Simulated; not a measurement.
A set of 12 reactions (ligand exchange), with CCSD(T)/CBS values in kJ/mol:

```csv
reaction,ΔE
`[NH2][Ga]([F])[SH]` + HCl → `[NH2][Ga]([SH])[Cl]` + H–F,-37.8
`[SiH3]CSCS` + `OB[SiH3]` → `[SiH3]BO[SiH3]` + `CSCS`,-93.9
`NC(F)(F)N[SiH3]` + `C=NCO` → `C=NCO[SiH3]` + `NC(N)(F)F`,-44.5
`N[SiH](N)[Ga]([F])[Cl]` + NH₃ → `N[SiH](N)N` + `[F][GaH][Cl]`,-39.9
`[NH2][Y]([OH])[F]` + NH₃ → `[NH2][Y]([NH2])[OH]` + H–F,135.0
`O[SiH](O)[GeH3]` + H₂S → `O[SiH](S)[GeH3]` + H₂O,35.7
`CCB(F)S` + H–F → `FB(F)S` + `CC`,-130.9
`[F][GeH2][CH2]Cl` + HBr → `[F][GeH2][Br]` + `CCl`,-99.5
`[NH2][AlH][SiH2]S` + HCl → `S[SiH2]Cl` + `[NH2][AlH2]`,-92.6
`C[O][Ti]([F])([Cl])[SeH]` + `CNC` → `C[N](C)[Ti]([F])([Cl])[SeH]` + CH₃OH,37.2
`C[SiH2][AlH][OH]` + `FBS` → `[OH][AlH][S]BF` + `C[SiH3]`,-131.5
`[F][GaH][SiH3]` + `O[SiH3]` → `[F][GaH][O][SiH3]` + SiH₄,-63.2
```

Computed with an electronic-structure code on PBE0-D4/def2-TZVP structures; ΔE is electronic, products minus reactants. CBS: MP2 limit from def2 TZ/QZ plus the TZ coupled-cluster correction, frozen cores. This one scheme is used for every species. Functionals use def2-TZVPP. B3LYP here is the variant with VWN-RPA as its local correlation; programs differ in this. def2 core potentials past Kr. For Br, Ga, Ge, Se, Ti, Y outer-core shells are correlated without core-valence functions, which leaves a few kJ/mol of doubt a bond. Scalar relativity is left out up to krypton. Each species was taken in one conformer, which may not be the lowest. Close contacts that the SMILES don't draw, and that count in the energies: F···Al 2.04 Å in `[OH][AlH][S]BF`.

Task: Give the mean, mean absolute and largest difference (level minus CCSD(T)/CBS, kJ/mol) for: PBE-D4, r2SCAN-D4, PBE0-D4, B3LYP-D4, ωB97M-V, PBE, PBE0, B3LYP, HF/def2-TZVPP, SCS-MP2/def2-TZVPP, CCSD/def2-TZVPP, HF/def2-QZVPP, SCS-MP2/def2-QZVPP, CCSD/CBS(def2). (An estimate is asked.)

Result: the program gave:
| level | mean | mean absolute | largest |
| --- | --- | --- | --- |
| PBE-D4 | 8.5 | 10.4 | 21.2 |
| r2SCAN-D4 | 1.7 | 5.4 | 13.7 |
| PBE0-D4 | 4.8 | 7.4 | 14.9 |
| B3LYP-D4 | 2.7 | 6.5 | 13.1 |
| ωB97M-V | 0.6 | 5.1 | 12.7 |
| PBE | 8.9 | 11.4 | 23.2 |
| PBE0 | 5.1 | 8.1 | 17.3 |
| B3LYP | 3.4 | 10.5 | 25.2 |
| HF/def2-TZVPP | -5.4 | 19.0 | 36.4 |
| SCS-MP2/def2-TZVPP | -3.5 | 6.2 | -16.3 |
| CCSD/def2-TZVPP | 0.1 | 5.3 | 10.5 |
| HF/def2-QZVPP | -5.6 | 20.0 | 36.4 |
| SCS-MP2/def2-QZVPP | -3.8 | 5.5 | -13.6 |
| CCSD/CBS(def2) | -0.2 | 2.3 | 5.4 |

The largest T1 diagnostic in the set is 0.023, for `C[O][Ti]([F])([Cl])[SeH]` (customary mark 0.02).

CCSD(T)/CBS is a level of theory with its own doubt, and the functionals carry their triple-zeta basis error, so these figures describe this set and don't rank the functionals.

Wall-clock times of runs on species here (2 to 14 atoms): PBE-D4/def2-TZVPP single point (44 runs), 0.2 to 15 s each on 2 to 4 threads, plus one NVIDIA H100 GPU for 3 of the runs; r2SCAN-D4/def2-TZVPP single point (44 runs), 0.45 to 12 s each on 2 to 4 threads, plus one NVIDIA H100 GPU for 3 of the runs; MP2/def2-QZVPP single point (28 runs), 4.3 to 61 s each on 2 to 4 threads, plus one NVIDIA H100 GPU for 3 of the runs; PBE0-D4/def2-TZVP vibrational analysis (37 runs), 0.8 s to 3.7 min each on 2 to 4 threads, plus one NVIDIA H100 GPU for 2 of the runs. They ran on various AMD EPYC, Arm Neoverse and Intel Xeon processors (where recorded). Some hosts and some GPUs were shared with other jobs. The program was a development build.
